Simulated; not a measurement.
Species: Hs V. Configuration: [Rn] 5f14 6d4 (the NIST ground configuration).

Method: non-relativistic Kohn-Sham, BLYP, spin-unpolarised, spherical densities, point nucleus; relativity is left out, which matters for an element this heavy; computed with a radial shooting solver on a logarithmic mesh with Libxc functionals.

Energy parts (hartree):
| part | energy |
|---|---|
| total | -37556.9325 |
| kinetic | 37551.7092 |
| electron-nucleus | -88911.2924 |
| Hartree | 14368.8323 |
| exchange-correlation | -566.1816 |

Orbitals (lengths in bohr, moments of r in powers of bohr; <r^-3> diverges for s and p1/2; r(max) is where P^2 peaks; r(90%) holds 90 % of the orbital's charge):
orbital  occ.  eigenvalue (hartree)    r(max)   <1/r>  <r^-3>  r(90%)
1s          2             -5152.311  0.009292   107.4       -  0.0248
2s          2             -924.5117   0.05006   25.65       -  0.0890
2p          6             -899.3238   0.03866   25.71   46420  0.0788
3s          2             -246.8762    0.1340   10.25       -   0.208
3p          6             -234.0987    0.1251   10.22   10870   0.201
3d         10             -210.1997   0.09682   10.19    2014   0.179
4s          2             -69.02776    0.2862   4.791       -   0.421
4p          6             -62.79281    0.2817   4.725    3034   0.421
4d         10             -51.07588    0.2676   4.598   527.3   0.419
4f         14             -34.58754    0.2203   4.413   147.6   0.401
5s          2             -17.27119    0.5645   2.338       -   0.823
5p          6             -14.60031    0.5744   2.254   827.9   0.852
5d         10              -9.77468    0.5963   2.072   126.9   0.924
5f         14              -3.72694    0.6486   1.702   25.14    1.15
6s          2              -3.82319     1.162   1.033       -    1.77
6p          6              -2.98314     1.243  0.9418   149.4    1.95
6d          4              -1.68535     1.496  0.7335   15.26    2.53

The highest occupied level is 6d at -45.861 eV. Virial ratio -V/T = 2.00014. For comparison, the ionisation energy in NIST's Atomic Spectra Database is 51.2 eV (semi-empirical). In exact Kohn-Sham theory the highest level is minus the ionisation energy, but local and semilocal functionals leave it too shallow, through self-interaction and a potential that decays too fast; potentials with the right tail come closer.

Beside tabulated values, note that spin-unpolarised runs miss the spin-polarisation part of the exchange energy of open shells.

The calculation behind this took 0.13 s of wall time on one thread (processor not recorded).
